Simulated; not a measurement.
One start relaxed at several levels (unnamed code in def2-TZVP; correlated levels with the program's default frozen cores; the program runs unrestricted): FeH2, multiplicity 7.

```xyz
3

Fe    -0.0193    -0.0205    -0.2847
H      1.6147    -0.0139     0.1500
H     -1.5954     0.0343     0.1347
```
Charge 0, spin multiplicity 7.

MP2 started from a stationary point reached with r2SCANh/def2-TZVP; CCSD(T) started from a stationary point reached with r2SCANh/def2-TZVP. Bonds are judged by distance (1.2 times the sum of covalent radii, 1.32 for bridging hydrogen, 1.5 where pieces are held stiffly; atoms across a flat four-ring of two O, N, S or halogen bridges, and doubly bridged s-block atoms, are not joined).

The multiplicity alone is fixed; the levels may sit in different spatial states.

| level | first stationary point | lowering from it (kcal/mol) | final structure | point group | Fe–H bonds (Å) | lowest mode (cm⁻¹) | rough cost (core-s, shared machine) |
|---|---|---|---|---|---|---|---|
| r2SCANh | minimum | 0.0 | same bonds, bent, 79° | C2v | 1.677 | 520 | 70 |
| CAM-B3LYP | minimum | 0.0 | same bonds, bent, 78° | C2v | 1.690 | 503 | 60 |
| MP2 | minimum | 0.0 | same bonds, bent, 72°, with the ligands H···H only 1.96 Å apart | C2v | 1.668 | 1062 | 50 (from a pre-relaxed start) |
| CCSD(T) | minimum | 0.0 | ___ | C2v | ___ | ___ | 300 (from a pre-relaxed start) |

Problem. Estimate the withheld CCSD(T) entries.

Solution. 
- CCSD(T), final structure: same bonds, bent, 85°
- CCSD(T), Fe–H bonds (Å): 1.656
- CCSD(T), lowest mode (cm⁻¹): 617

r2SCANh: At this level the state lies 53.7 kcal/mol above the end found at multiplicity 5.
r2SCANh, CAM-B3LYP: At the end point <S²> = 12.01.
CAM-B3LYP: At this level the state lies 66.0 kcal/mol above the end found at multiplicity 5.
MP2: At this level the state lies 57.9 kcal/mol above the end found at multiplicity 5.
MP2, CCSD(T): At the end point <S²> of the reference = 12.02.
MP2, CCSD(T): Frozen core orbitals: 5, fewer than the noble-gas cores hold.
CCSD(T): At this level the state lies 57.1 kcal/mol above the end found at multiplicity 5.
